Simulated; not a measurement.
Values are calculated unless marked as measured or tabulated.
The thorium ion Th2+ inside a hard spherical wall (all orbitals vanish at R), configuration held at [Rn] 5f1 6d1 and not refilled when levels cross. Level of theory: scalar-relativistic Kohn-Sham, PBE, spin-polarised, spherical densities, point nucleus; open shells are filled with parallel spins first (spin-orbit coupling, left out, can overturn this in heavy ions) (a radial shooting solver on a logarithmic mesh with Libxc functionals). Eigenvalues in eV for spin up, with the zero of energy where the potential of the charges vanishes at infinity; a dash marks a level that is unbound or too diffuse for the functional's potential to be trusted. A positive occupied level is held by the wall or, in an anion where self-interaction has pushed it up, behind a barrier. The pressure on the wall is -dE/dV.

| R (bohr) | E (hartree) | kinetic (hartree) | e(6s) | e(6p) | e(7s, empty) | e(6d) | e(5f) | e(7p, empty) | pressure (GPa) |
|---|---|---|---|---|---|---|---|---|---|
| free | -26446.9601 | 30865.202 | -56.295 | -34.369 | -14.621 | -14.149 | -14.041 | -10.069 | 0 |
| 20 | -26446.9601 | 30865.202 | -56.295 | -34.369 | -14.621 | -14.149 | -14.041 | -10.069 | < 0.0001 |
| 15 | -26446.9601 | 30865.202 | -56.295 | -34.369 | -14.621 | -14.149 | -14.041 | -10.069 | < 0.0001 |
| 7 | -26446.9576 | 30865.223 | -56.189 | -34.274 | -14.331 | -14.017 | -13.935 | -9.021 | 0.179 |
| 5 | -26446.9112 | 30865.519 | -55.364 | -33.531 | -11.087 | -12.581 | -13.028 | -2.531 | 7.18 |
| 4 | -26446.6949 | 30866.844 | -53.325 | -31.467 | -2.222 | -8.530 | -10.591 | 11.312 | 70.8 |
| 2.5 | -26441.2410 | 30892.796 | -31.501 | -3.327 | 88.317 | 36.427 | 13.696 | 124.27 | 4900 |

Cost: 7 timed runs behind this took 0.36 to 0.41 s of wall time each (median 0.39 s), on one thread (processor not recorded).
